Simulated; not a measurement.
Cost and result for the atomization energy of CH4Cl2OSi (`O[SiH](Cl)CCl`) (9 atoms, 8 bonds).

```xyz
9

O     0.476   -0.610    1.681
Si   -0.359    0.356    0.670
Cl   -2.336   -0.178    0.566
C     0.339    0.253   -1.068
Cl    0.497   -1.468   -1.523
H     0.626   -1.512    1.386
H    -0.275    1.725    1.213
H     1.334    0.698   -1.120
H    -0.302    0.735   -1.806
```

Total charge 0; spin multiplicity 1. The geometry is a stationary point of PBE0-D4/def2-TZVP. It is one conformer, not always the lowest. Program: an electronic-structure code. All runs use 4 threads of an Arm Neoverse N1 on a shared host. Times are those of one run each, without the atoms' runs, and a repeat can differ threefold. Electronic energies, without spin–orbit coupling; frozen cores. CCSD(T)/CBS adds CCSD(T) − MP2 in def2-TZVPP to the MP2 limit, and its time is that of the two runs behind it. T1 = 0.010. B3LYP takes the VWN-RPA correlation (the form of Gaussian; ORCA's B3LYP/G).

CCSD(T)/CBS is a level of theory with its own doubt, some kJ/mol a heavy atom from the limit and from the frozen cores, so smaller differences don't rank the functionals.

```
                             level  functions  wall time
   PBE-D4/def2-TZVPP (with forces)        244      3.9 s
                PBE0-D4/def2-TZVPP        244        6 s
                 B2PLYP/def2-TZVPP        244      8.5 s
r2SCAN-D4/def2-TZVPP (with forces)        244        9 s
 B3LYP-D4/def2-TZVPP (with forces)        244        9 s
                ωB97X-V/def2-TZVPP        244       14 s
  ωB97M-V/def2-TZVPP (with forces)        244       19 s
                    MP2/def2-QZVPP        444       30 s
                CCSD(T)/def2-TZVPP        244    3.4 min
                 CCSD(T)/CBS(def2)          –    3.9 min
```

Question: What atomization energy does each give, and how far from CCSD(T)/CBS? (An estimate is asked.)

Answer: the program gave:
```csv
level,atomization (kJ/mol),difference from CCSD(T)/CBS,per bond
PBE-D4/def2-TZVPP (with forces),3236.8,33.3,4.2
PBE0-D4/def2-TZVPP,3185.4,-18.1,-2.3
B2PLYP/def2-TZVPP,3140.3,-63.2,-7.9
r2SCAN-D4/def2-TZVPP (with forces),3204.9,1.4,0.2
B3LYP-D4/def2-TZVPP (with forces),3165.2,-38.3,-4.8
ωB97X-V/def2-TZVPP,3204.3,0.8,0.1
ωB97M-V/def2-TZVPP (with forces),3209.7,6.2,0.8
MP2/def2-QZVPP,3243.6,40.1,5.0
CCSD(T)/def2-TZVPP,3102.7,-100.8,-12.6
CCSD(T)/CBS(def2),3203.5,0.0,0.0
```

In def2-TZVPP, CCSD(T) changes the Hartree–Fock value by +782.0 kJ/mol (the triples alone add +52.6 kJ/mol) and MP2 changes it by +863.1 kJ/mol; breaking electron pairs costs correlation energy, which Hartree–Fock lacks. From PBE to PBE0 (25 % exact exchange), in def2-TZVPP and without D4, the atomization energy moves by −47.8 kJ/mol: exact exchange takes away binding that semilocal exchange gives to molecules. The D4 term adds +39.9 kJ/mol with B3LYP and +20.9 kJ/mol with PBE0; it sums over pairs of atoms, weighted by their polarisabilities, and B3LYP, whose exchange is more repulsive, gets the larger term.
